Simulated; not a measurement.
Values are calculated unless marked as measured or tabulated.
The thulium ion Tm+, 68 electrons, occupied as [Xe] 4f13 6p1 (not the ground configuration). Level of theory: scalar-relativistic Kohn-Sham, MS2 meta-GGA, spin-unpolarised, spherical densities, finite nucleus; meta-GGA in the generalised Kohn-Sham scheme; Fermi nuclear charge, rms radius 5.2256 fm (a radial shooting solver on a logarithmic mesh with Libxc functionals).

Unscreened Slater integrals over Kohn-Sham orbitals (cm^-1).

\begin{tabular}{lr}
integral & value \\ \hline
F0(6p,6p) & 42398 \\
F2(6p,6p) & 23259 \\
F0(6p,4f) & 55583 \\
F2(6p,4f) & 5687.9 \\
G2(6p,4f) & 1528.0 \\
G4(6p,4f) & 1343.7 \\
F0(6p,5p) & 53833 \\
F2(6p,5p) & 10701 \\
G0(6p,5p) & 2018.3 \\
G2(6p,5p) & 2651.4 \\
F0(6p,5s) & 54476 \\
G1(6p,5s) & 3307.8 \\
F0(4f,4f) & 259890 \\
F2(4f,4f) & 119720 \\
F4(4f,4f) & 74424 \\
F6(4f,4f) & 53358 \\
F0(4f,5p) & 161780 \\
F2(4f,5p) & 54490 \\
G2(4f,5p) & 29699 \\
G4(4f,5p) & 22389 \\
F0(4f,5s) & 184830 \\
G3(4f,5s) & 34981 \\
F0(5p,5p) & 135050 \\
F2(5p,5p) & 72475 \\
F0(5p,5s) & 145860 \\
G1(5p,5s) & 96594 \\
F0(5s,5s) & 160450 \\
\end{tabular}

Derived for the open shells (J is the average intra-shell exchange parameter used in DFT+U). 4f: F4/F2 = 0.622, F6/F2 = 0.446, J = (286 F2 + 195 F4 + 250 F6)/6435 = 9649 cm^-1. 6p: J = F2/5 = 4652 cm^-1.

Cost: the calculation behind this needed 0.17 s of wall time on one thread (processor not recorded).
